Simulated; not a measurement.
Born–Oppenheimer molecular dynamics of BClF2H2O (7 atoms, charge 0, multiplicity 1). It starts at the highest image of a converged band, a first-order saddle point between two minima.

These are results of an electronic-structure code, RKS PBE-D4/def2-SVP, not measurements.

| Property | Result |
| --- | --- |
| ensemble | NVE (velocity Verlet) |
| time step | 0.5 fs |
| steps asked | 200 |
| starting velocities drawn for | 300 K |
| seed | 9604 |

First frame:

```xyz
7
Properties=species:S:1:pos:R:3
B 0.002 0.140 0.127
O 0.011 -0.091 1.604
H -0.872 -0.398 1.895
F 1.146 -0.146 -0.491
F -1.171 -0.112 -0.474
Cl 0.075 2.307 0.595
H 0.050 1.183 1.639
```

(1) What does the run give?

(2) What happens to the structure?

(3) How do temperature and energy run in time?

## Answers

(1) The run went to its last step.

- steps done: 200
- time covered: 100 fs
- mean temperature over the second half: 911 K
- spread of the potential energy over the second half: 7.8 meV per atom
- mean potential energy of the second half above the start: -56.4 meV per atom

The conserved energy stayed within 0.032 meV per atom of its start (net change 0.014 meV per atom), so the integration is sound. The kinetic energy rose, since the run started high on the potential surface and went downhill. It ends in pieces (BF2HO + ClH), so much of that is their flight and rotation, not heat. A run of 0.1 ps of so small a system gives no equilibrium averages. The orbitals stay closed-shell, which can raise the energy where a bond breaks towards radicals; this wasn't checked here.

(2) Between its relaxed ends the band would form B1–Cl6, O2–H7 and break Cl6–H7. These pairs go: B1–Cl6 2.22 → 3.62 Å, O2–H7 1.27 → 4.25 Å, Cl6–H7 1.53 → 1.27 Å. In the last frame they stand as before the step (other bonds may differ from the relaxed reactants and products). It ends as BF2HO + ClH. Pairs count as bonded within 1.25 times the sum of covalent radii (0.12 Å more for H–H). Another seed would give other details.

(3) 
```csv
time (fs),T (K),potential energy less start (eV),conserved less start (meV/atom)
0,300,0.000,0.00
3,263,0.024,0.01
6,199,0.066,0.01
9,151,0.097,0.02
12,128,0.111,0.02
15,126,0.112,0.01
18,128,0.111,0.01
21,128,0.111,0.02
24,175,0.081,0.02
27,280,0.013,0.01
30,411,-0.071,0.02
33,572,-0.176,-0.01
36,675,-0.242,0.02
39,785,-0.313,-0.01
42,842,-0.350,0.02
45,907,-0.392,-0.01
48,916,-0.398,0.01
51,933,-0.409,-0.02
54,879,-0.374,0.01
57,826,-0.340,0.01
60,799,-0.322,0.02
63,852,-0.357,0.00
66,915,-0.398,0.00
69,960,-0.426,0.00
72,976,-0.437,0.01
75,988,-0.444,0.01
78,1024,-0.468,0.00
81,1038,-0.477,0.01
84,1036,-0.476,-0.01
87,967,-0.431,0.01
90,890,-0.381,-0.01
93,797,-0.321,0.03
96,797,-0.321,0.00
99,807,-0.327,0.02
```

Run time: 3.3 min on 2 threads of Arm Neoverse V2, on a shared host, peak memory 0.11 GiB.
